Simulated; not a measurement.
Tuning the range parameter of LC-ωPBE so that −HOMO meets the ionisation energy; basis def2-SVP. System: InCl2(nPr) (C₃H₇Cl₂In). The state is a singlet with charge 0. Geometry: r2SCAN-D4/def2-SVP. The ionised state is a doublet.

Geometry of the singlet:

```xyz
13

In   -0.741    1.728    1.571
Cl   -1.233    3.939    0.917
Cl   -1.871    1.164    3.562
C     0.513    0.367    0.452
C    -0.283   -0.490   -0.536
C     0.622   -1.446   -1.313
H     1.037   -0.254    1.197
H     1.263    0.990   -0.063
H    -0.827    0.155   -1.248
H    -1.053   -1.073    0.000
H     1.152   -2.132   -0.632
H     0.040   -2.056   -2.021
H     1.382   -0.892   -1.888
```

In the def2 sets In takes a core potential; there is no spin–orbit coupling.

| ω (1/bohr) | HOMO (eV) | LUMO (eV) | vertical IE (eV) | HOMO + IE (eV) |
| --- | --- | --- | --- | --- |
| 0.1 | -8.26 | -1.09 | 9.52 | 1.26 |
| 0.15 | -8.85 | -0.59 | 9.68 | 0.83 |
| 0.2 | -9.36 | -0.21 | 9.86 | 0.51 |

**Question.** Estimate the row for 0.3 bohr⁻¹.

**Answer.** 
```
ω (1/bohr)  HOMO (eV)  LUMO (eV)  vertical IE (eV)  HOMO + IE (eV)
       0.3     -10.13       0.28             10.18            0.05
```

**Question.** Where does the tuning condition hold?

**Answer.** Not within the range that was run.

Run times: 8 timed runs behind this (inputs of 13 atoms) took 2.6 to 12 s of wall time each (median 5.6 s), on 2 threads of AMD EPYC 7R13. Launch command: `dft run in.yaml --threads 2 --pin off --events-out ev --progress --plain --max-ram 32768MiB --backend cpu`. The hosts were shared, and the program was a development build.
